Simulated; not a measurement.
`N[CH2][Zn][AsH2]` + H–F → `N[CH2][Zn][F]` + arsine  (cleavage of the Zn–As bond)

Isolated molecules relaxed with PBE0-D4/def2-TZVP; ΔE leaves out vibrations. CCSD(T)/CBS is the MP2 limit (def2-TZVPP, def2-QZVPP) plus CCSD(T) − MP2 in def2-TZVPP, frozen cores. This one scheme is used for every species. For As outer-core shells are correlated without core-valence functions, which leaves a few kJ/mol of doubt a bond. Scalar relativity is left out up to krypton. One conformer a species, not always the lowest.

```json
{"species": "`N[CH2][Zn][AsH2]`", "CCSD(T)/CBS(def2) energy (Eh)": "-4109.74179"}
{"species": "H–F", "CCSD(T)/CBS(def2) energy (Eh)": "-100.39570"}
{"species": "`N[CH2][Zn][F]`", "CCSD(T)/CBS(def2) energy (Eh)": "-1973.35193"}
{"species": "`[AsH3]`", "CCSD(T)/CBS(def2) energy (Eh)": "-2236.79077"}
```

(1) Work out ΔE.

Largest T1 diagnostic among the species: 0.015.

## Answers

(1) ΔE = (-1973.35193) + (-2236.79077) − (-4109.74179) − (-100.39570) = -0.00521 Eh = -13.7 kJ/mol.

In def2-TZVPP, CCSD(T) changes the Hartree–Fock value by +11.6 kJ/mol (the triples alone add +2.4 kJ/mol) and MP2 by +16.3 kJ/mol. From PBE to PBE0 (25 % exact exchange), in def2-TZVPP and without D4, ΔE moves by +6.2 kJ/mol. The D4 term adds +5.3 kJ/mol with B3LYP and +3.0 kJ/mol with PBE0; it sums over pairs of atoms, weighted by their polarisabilities, and B3LYP, whose exchange is more repulsive, gets the larger term.

B3LYP here is the variant with VWN-RPA as its local correlation; programs differ in this.

Wall-clock times of runs on species here (2 to 10 atoms): CCSD(T)/def2-TZVPP single point (2 runs), 0.25 to 0.95 s each on 2 threads; PBE0-D4/def2-TZVPP single point (4 runs), 0.15 to 4.9 s each on 2 to 4 threads; PBE0-D4/def2-TZVP relaxation (4 runs), 0.76 s to 2.4 min each on 2 to 4 threads; CCSD(T)/def2-QZVPP single point (2 runs), 0.75 s to 2.5 min each on 2 threads. The processor was Arm Neoverse V1 (where recorded). Some hosts were shared, so the times are rough. The program was a development build.
